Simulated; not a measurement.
Two members of one family (Series GeH2MeX), computed with an electronic-structure code in the gas phase. Binding counts from free atoms in the multiplicity of their measured ground term, without zero-point energy. A dash marks a value that wasn't run or was left out as unsound. The structures are stationary points that may keep the symmetry of their start.

First: GeH2Me(OiPr) (singlet, charge 0, PBE0-D4/def2-SVP geometry).

```xyz
18

Ge   -1.1489    1.0368   -0.7679
H    -0.7371    2.4514   -0.2984
H    -0.7301    0.8401   -2.2449
C    -3.0339    0.7056   -0.4640
H    -3.2577    0.7991    0.6081
H    -3.2925   -0.3128   -0.7903
H    -3.6500    1.4278   -1.0198
O    -0.3091   -0.2050    0.2021
C     1.0517   -0.5213    0.0055
C     1.2874   -1.8931    0.6101
C     1.9594    0.5383    0.6149
H     1.2708   -0.5794   -1.0830
H     1.0711   -1.8695    1.6898
H     2.3290   -2.2193    0.4664
H     0.6195   -2.6336    0.1453
H     1.7903    1.5244    0.1545
H     1.7594    0.6302    1.6943
H     3.0205    0.2804    0.4773
```

```
              level  HOMO (eV)  LUMO (eV)  gap (eV)  vertical IE (eV)  vertical triplet (eV)  binding per atom (eV)
    PBE-D4/def2-SVP      -5.82       0.17      5.99                 –                      –                   3.92
   PBE-D4/def2-TZVP      -5.98      -0.10      5.88              9.07                   6.04                   3.90
r2SCAN-D4/def2-TZVP      -6.29       0.29      6.58                 –                   6.29                   3.85
   PBE0-D4/def2-SVP      -7.39       1.04      8.43                 –                      –                   3.88
  PBE0-D4/def2-TZVP      -7.49       0.76      8.24              9.38                   6.47                   3.85
```

Second: GeH2MePh (singlet, charge 0, PBE0-D4/def2-SVP geometry).

Cartesian coordinates in Å:
```
Ge 1.8187 -0.8488 -0.0043
H 2.8844 -0.0551 -0.7907
H 2.3704 -1.1926 1.3958
C 1.3759 -2.4945 -0.9605
H 2.2663 -3.1287 -1.0818
H 0.9733 -2.2568 -1.9560
H 0.6136 -3.0601 -0.4046
C 0.2348 0.2680 0.1963
C -0.6567 0.0652 1.2595
C -1.8090 0.8403 1.3850
C -2.0865 1.8348 0.4490
C -1.2072 2.0532 -0.6112
C -0.0554 1.2756 -0.7340
H -0.4500 -0.7092 2.0050
H -2.4935 0.6674 2.2199
H -2.9879 2.4447 0.5468
H -1.4188 2.8351 -1.3461
H 0.6274 1.4614 -1.5681
```

Question: Estimate the same table for the second.

Answer: 
| level | HOMO (eV) | LUMO (eV) | gap (eV) | vertical IE (eV) | vertical triplet (eV) | binding per atom (eV) |
| --- | --- | --- | --- | --- | --- | --- |
| PBE-D4/def2-SVP | -6.19 | -1.26 | 4.93 | – | – | 4.62 |
| PBE-D4/def2-TZVP | -6.26 | -1.39 | 4.86 | 8.79 | 4.24 | 4.57 |
| r2SCAN-D4/def2-TZVP | -6.43 | -1.22 | 5.21 | – | 4.06 | 4.48 |
| PBE0-D4/def2-SVP | -7.21 | -0.40 | 6.82 | – | – | 4.56 |
| PBE0-D4/def2-TZVP | -7.23 | -0.51 | 6.72 | 8.94 | 4.18 | 4.50 |

Wall-clock times with 18 atoms in the input: PBE-D4/def2-SVP single point (2 runs), 2 to 3.8 s each on 2 to 4 threads; PBE0-D4/def2-SVP single point (2 runs), 2.8 to 7 s each on 2 to 4 threads; PBE-D4/def2-TZVP single point (6 runs), 3.4 to 13 s each on 2 to 4 threads, plus one NVIDIA H100 GPU for 3 of the runs; r2SCAN-D4/def2-TZVP single point (4 runs), 8.5 to 17 s each on 2 to 4 threads, plus one NVIDIA H100 GPU for 2 of the runs; PBE0-D4/def2-TZVP single point (6 runs), 6 to 19 s each on 2 to 4 threads, plus one NVIDIA H100 GPU for 3 of the runs; PBE0-D4/def2-SVP relaxation (2 runs), 16 to 42 s each on 2 to 4 threads, plus one NVIDIA H100 GPU for one of the runs. They ran on 2 to 4 threads of AMD EPYC 7R13 or Arm Neoverse V1, plus one NVIDIA H100 GPU for 9 of the runs. Each time covers all that its run computed. The hosts and some GPUs were shared, and the program was a development build.
